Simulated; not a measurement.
`BCS[SiH](F)Cl` + H₂ → `F[SiH2]Cl` + `BCS` at 298.15 K and 1 bar (hydrogenolysis of the Si–S bond).

Isolated molecules relaxed with PBE0-D4/def2-TZVP; ΔE leaves out vibrations. CCSD(T)/CBS is the MP2 limit (def2-TZVPP, def2-QZVPP) plus CCSD(T) − MP2 in def2-TZVPP, frozen cores. This one scheme is used for every species. Each species was taken in one conformer, which may not be the lowest. Close contacts that the SMILES don't draw, and that count in the energies: S···B 2.11 Å in `BCS[SiH](F)Cl`.

```csv
species,CCSD(T)/CBS energy (Eh),H − E (kJ/mol),S (J/(mol·K))
`BCS[SiH](F)Cl`,-1312.41493,194.4,373.0
H₂,-1.17544,35.1,130.4
`F[SiH2]Cl`,-849.96195,69.6,280.6
`BCS`,-463.59975,162.8,301.9
```

H − E and S are ideal-gas, rigid-rotor, harmonic terms from PBE0-D4/def2-TZVP, for one conformer and one mirror image of each species. For small species the MP2-based limit differs from directly extrapolated CCSD(T) by up to some mEh (0.8 for H₂); such offsets cancel only in part. 1 Eh = 2625.50 kJ/mol, R = 8.31446 J/(mol·K).

Task: By hand: ΔE, ΔH, ΔS and ΔG.

Result: ΔE = (-849.96195) + (-463.59975) − (-1312.41493) − (-1.17544) = 0.02867 Eh = 75.3 kJ/mol. Δ(H − E) = 69.6 + 162.8 − 194.4 − 35.1 = 2.9, so ΔH = 78.2 kJ/mol. ΔS = 280.6 + 301.9 − 373.0 − 130.4 = 79.1 J/(mol·K). ΔG = 78.2 − 298.15 × (79.1)/1000 = 54.6 kJ/mol.

Task: By hand: the equilibrium constant, and the temperature at which ΔG would vanish if ΔH and ΔS stayed fixed.

Result: log₁₀ K = −ΔG/(RT ln 10) = -9.6. ΔG = 0 at ΔH/ΔS = 989 K.

ΔH outweighs TΔS. A doubt of 5 kJ/mol in ΔE shifts log₁₀ K by 0.9 here. Other conformers and mirror images would add mixing entropy, several J/(mol·K) or more a flexible species. These are equilibria of isolated gas molecules and say nothing of rates. Largest T1 diagnostic: 0.012 (customary marks: 0.02 for closed shells, 0.045 for open ones).

Wall-clock times of runs on species here (2 to 11 atoms): PBE0-D4/def2-TZVPP single point (4 runs), 0.05 to 6 s each; CCSD(T)/def2-TZVPP single point (4 runs), 0.1 s to 6.4 min each; MP2/def2-QZVPP single point (2 runs), 12 to 35 s each; PBE0-D4/def2-TZVP vibrational analysis (4 runs), 0.15 s to 4.2 min each. They ran on 2 to 4 threads of AMD EPYC 7R13 or Arm Neoverse V1 (where recorded). Some hosts were shared, so the times are rough. The program was a development build.
